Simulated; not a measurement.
The numbers below are computed, except where a source is named.
Lr2+, 101 electrons, occupied as [Rn] 5f11 7s1 7p3 (not the ground configuration).

Code: a radial shooting solver on a logarithmic mesh with Libxc functionals. Model: Dirac Kohn-Sham, PBE, spin-unpolarised, spherical densities, finite nucleus; open shells fill j = l - 1/2 first; Fermi nuclear charge, rms radius 5.95 fm (estimated from 0.836 A^(1/3) + 0.57 fm).

Energy parts (hartree):
| part | energy |
|---|---|
| total | -37723.1068 |
| kinetic | 49650.8627 |
| electron-nucleus | -100444.1653 |
| Hartree | 13662.4136 |
| exchange-correlation | -592.2177 |

Orbitals (lengths in bohr, moments of r in powers of bohr; r(max) is where P^2 peaks):
orbital,occ.,eigenvalue (hartree),<r^2>,r(max),small-component weight
1s1/2,2,-5633.542,0.0001871,0.006496,1.67e-01
2s1/2,2,-1101.922,0.002700,0.04045,4.03e-02
2p1/2,2,-1068.927,0.001800,0.02771,4.06e-02
2p3/2,4,-817.9409,0.002953,0.03820,3.25e-02
3s1/2,2,-289.0555,0.01760,0.1151,1.40e-02
3p1/2,2,-273.4541,0.01557,0.1056,1.41e-02
3p3/2,4,-213.9467,0.02157,0.1261,1.16e-02
3d3/2,4,-189.4511,0.01594,0.09608,1.15e-02
3d5/2,6,-178.2988,0.01750,0.1013,1.10e-02
4s1/2,2,-79.52143,0.07983,0.2550,5.32e-03
4p1/2,2,-72.14659,0.07834,0.2498,5.23e-03
4p3/2,4,-55.77545,0.1035,0.2882,4.30e-03
4d3/2,4,-44.18029,0.10000,0.2745,4.08e-03
4d5/2,6,-41.32756,0.1075,0.2850,3.87e-03
4f5/2,6,-26.05474,0.09564,0.2364,3.53e-03
4f7/2,8,-25.24815,0.09905,0.2408,3.44e-03
5s1/2,2,-19.90199,0.3208,0.5155,1.89e-03
5p1/2,2,-16.78336,0.3389,0.5241,1.79e-03
5p3/2,4,-12.41516,0.4467,0.5991,1.43e-03
5d3/2,4,-7.84433,0.5274,0.6293,1.21e-03
5d5/2,6,-7.19764,0.5692,0.6521,1.13e-03
6s1/2,2,-4.02209,1.437,1.057,5.06e-04
6p1/2,2,-3.00882,1.701,1.127,4.28e-04
6p3/2,4,-2.19757,2.360,1.316,3.11e-04
5f5/2,6,-2.04293,0.9578,0.7429,7.09e-04
5f7/2,5,-1.93189,1.005,0.7574,6.80e-04
7s1/2,1,-0.93776,7.578,2.400,1.01e-04
7p1/2,2,-0.69552,9.968,2.731,7.72e-05
7p3/2,1,-0.56921,13.21,3.163,6.06e-05

The highest occupied level is 7p3/2 at -15.489 eV. The density falls to 0.001 e/bohr^3 at r = 4.82 bohr. The electron density at the nucleus is 1.574e+07 e/bohr^3. Summed over all electrons, <r^2> = 79.33 bohr^2, which gives a Langevin (diamagnetic) susceptibility term of -62.8 x 10^-6 cm^3/mol.

Timing: the run behind this took 0.21 s on one thread (processor not recorded).
